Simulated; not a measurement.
Reactions of C3H5BS (`BC1=C(S)C1`).

Isolated molecules relaxed with PBE0-D4/def2-TZVP; ΔE leaves out vibrations. CCSD(T)/CBS adds triple-zeta CCSD(T) − MP2 to the extrapolated MP2 energy (def2 sets, frozen cores). This one scheme is used for every species. Functionals use def2-TZVPP. B3LYP here is the variant with VWN-RPA as its local correlation; programs differ in this. For Ge outer-core shells are correlated without core-valence functions, which leaves a few kJ/mol of doubt a bond. Scalar relativity is left out up to krypton. One conformer a species, not always the lowest.

| reaction | B3LYP-D4 (kJ/mol) |
| --- | --- |
| `BC1=C(S)C1` + `N=C=O` → `BN=C=O` + `SC1=CC1` | -49 |
| `BC1=C(S)C1` + H–F → `BF` + `SC1=CC1` | -80 |
| `BC1=C(S)C1` + `C=C[NH][GeH3]` → `B[N]([GeH3])C=C` + `SC1=CC1` | -77 |
| `BC1=C(S)C1` + `C[NH][ZnH]` → `B[N](C)[ZnH]` + `SC1=CC1` | -95 |
| `BC1=C(S)C1` + `C[NH][GeH3]` → `B[N](C)[GeH3]` + `SC1=CC1` | -90 |

Give the CCSD(T)/CBS values in the same order. (Best estimate.)

The calculation gave: -53, -82, -93, -107, -101 kJ/mol.

Largest T1 diagnostic: 0.018, for `N=C=O`.

Wall-clock times of runs on species here: PBE0-D4/def2-TZVP vibrational analysis (10 runs), 1.2 s to 3.9 min each. They ran on 2 to 4 threads of various AMD EPYC, Arm Neoverse and Intel Xeon processors (where recorded), plus one NVIDIA H100 GPU for one of the runs. Some shared hosts and GPUs; development build.
